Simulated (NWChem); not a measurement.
System: CH₆AlAsO; SMILES C[O][AlH][AsH2]

Here is an NWChem input.

```
start job
memory heap 200 mb stack 900 mb global 1100 mb
geometry units angstroms noautosym nocenter noautoz
  Al    -0.714411    -0.690380     0.007064
  As    -0.150513     1.682585    -0.126671
  H      0.922838     1.528109     0.958470
  H     -1.238932     2.023088     0.903043
  H     -2.199898    -1.264164    -0.010937
  O      0.589164    -1.795917     0.011473
  C      0.636885    -3.206340     0.007919
  H      1.180550    -3.557624    -0.878576
  H      1.172460    -3.563435     0.896980
  H     -0.362848    -3.665405     0.001770
end
basis spherical
  * library 6-31g*
end
dft
  xc b3lyp
  iterations 150
end
property
  response 1 0.0773
end
task dft property
```

Coordinates come from a B3LYP/6-31G* (spherical d) optimisation.

Field at 589 nm.

**Question.** What results follow from this input? (B3LYP/6-31G* (spherical d).) Quantities: isotropic polarisability (bohr³); anisotropy (bohr³).

**Answer.** 
| Property | Value |
|---|---|
| isotropic polarisability (bohr³) | 71.6 |
| anisotropy (bohr³) | 41.7 |
